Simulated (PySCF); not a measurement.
Species: [(Me)3Ti]2NH, C6H19NTi2 (singlet state).
Bonds: Ti1–C2, Ti1–C3, Ti1–C4, Ti1–N5, N5–Ti6, Ti6–C7, Ti6–C8, Ti6–C9. Hydrogens: H10, H11, H12 on C2; H13, H14, H15 on C3; H16, H17, H18 on C4; H19 on N5; H20, H21, H22 on C7; H23, H24, H25 on C8; H26, H27, H28 on C9.

Method: PBE0-D3(BJ)/def2-SVP geometry optimisation, gas phase in PySCF 2.14.0.

Question: How far are the bound atoms from Ti1?

Answer: 4 atoms: N5 1.873 Å, C2 2.061 Å, C4 2.062 Å, C3 2.064 Å. The nearest atom not counted as bound is H19, at 2.52 Å.

Question: List the angles at Ti1.

Answer: 
```tsv
angle	degrees	distance of the outer atoms (Å)
C2–Ti1–N5	111.1	3.24
C4–Ti1–N5	111.0	3.24
C2–Ti1–C4	109.9	3.37
C3–Ti1–N5	109.5	3.22
C2–Ti1–C3	108.6	3.35
C3–Ti1–C4	106.7	3.31
```

Question: What is the shape at Ti1?

Answer: Tetrahedral: angles from 106.7° to 111.1°; τ4 = (360° − α − β)/141° = 0.98 with α and β the two widest (0 for a square, 1 for a tetrahedron).

Question: Give some angles away from the centre.

Answer: Ti1–N5–Ti6 123.8°.

Charge 0, singlet. No frequency check.

On 2 threads, Intel Xeon Platinum 8488C (x86_64), shared host with 96 logical CPUs at a one-minute load of 111, this took 11 min wall, 25 min CPU and 1.8 GiB of memory at its peak. This is the geometry optimisation.
